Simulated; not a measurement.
## Two structures, one formula

The two ends of one reaction step of C4H12OSi, closed shell (PBE0-D4/def2-TZVP).

A:

Si1  (-1.640, -0.794, 1.224)
C2  (-0.533, -0.424, 2.679)
H3  (-1.652, 0.341, 0.257)
H4  (-1.195, -2.009, 0.490)
H5  (-3.048, -1.013, 1.660)
O6  (1.613, -0.158, 0.048)
C7  (1.151, 0.269, -0.983)
C8  (0.976, 1.744, -1.220)
C9  (0.708, -0.646, -2.091)
H10  (0.489, -0.257, 2.332)
H11  (-0.874, 0.467, 3.210)
H12  (-0.530, -1.259, 3.383)
H13  (1.342, 2.308, -0.364)
H14  (1.510, 2.050, -2.124)
H15  (-0.082, 1.969, -1.385)
H16  (-0.363, -0.512, -2.272)
H17  (1.222, -0.395, -3.022)
H18  (0.905, -1.682, -1.823)
(Å)

B:

```tsv
atom	x (Å)	y (Å)	z (Å)
Si1	-2.2464	-0.2927	0.6256
C2	0.8570	-0.4735	1.0886
H3	-3.4894	0.4321	0.2713
H4	-2.3050	-1.6795	0.0809
H5	-2.1422	-0.3969	2.1074
O6	-1.0212	0.5790	-0.0240
C7	0.3549	0.2163	-0.1711
C8	1.1030	1.5179	-0.3996
C9	0.4906	-0.6995	-1.3784
H10	1.9202	-0.7062	0.9989
H11	0.7175	0.1687	1.9608
H12	0.3266	-1.4146	1.2631
H13	0.9844	2.1788	0.4612
H14	2.1682	1.3309	-0.5526
H15	0.7080	2.0275	-1.2804
H16	0.1012	-0.2049	-2.2704
H17	1.5380	-0.9558	-1.5528
H18	-0.0657	-1.6277	-1.2283
```

Basis: def2-TZVPP; cores frozen in the correlated methods. B3LYP uses VWN-RPA correlation.

Q: Which structure is lower at CCSD(T), and by how much? (An estimate is asked for; the value comes from the calculation.)

A: The calculation gives: B, by 1.156 eV (electronic energy, against the other). By their contacts, A is a complex of CH₆Si ([CH3][SiH3]) + C₃H₆O (CC(C)=O) and B is C₄H₁₂OSi (CC(C)(C)O[SiH3]).

All methods give the same order:

| method | E(B) − E(A) (eV) |
| --- | --- |
| SPW92 | -1.363 |
| PBE-D4 | -0.927 |
| BLYP-D4 | -0.858 |
| r2SCAN-D4 | -1.077 |
| B97M-V | -1.038 |
| PBE0-D4 | -1.100 |
| B3LYP-D4 | -1.000 |
| r2SCAN0-D4 | -1.192 |
| BHLYP-D4 | -1.172 |
| CAM-B3LYP-D4 | -1.124 |
| wB97X-V | -1.142 |
| wB97M-V | -1.121 |
| B2PLYP | -1.014 |
| PBE-QIDH | -1.239 |
| RPA on PBE | -1.126 |
| HF | -0.958 |
| MP2 | -1.258 |
| CCSD | -1.164 |
| CCSD(T) | -1.156 |

The T1 diagnostic stays at or below 0.013.

Labels in which every atom is bracketed show which atoms are joined, not bond orders.

For scale, one of the runs: CCSD(T)/def2-TZVPP, 365 basis functions, launched by `dft run in.yaml --threads 4 --pin off --events-out ev --progress --plain --max-ram 46080MiB --backend cuda --devices 0, --max-vram 37GiB`. The run took 8.5 s on 4 CPU threads of an AMD EPYC 7R13 and a share of one NVIDIA H100 (shared host), with 0.86 GiB of host memory at its peak.
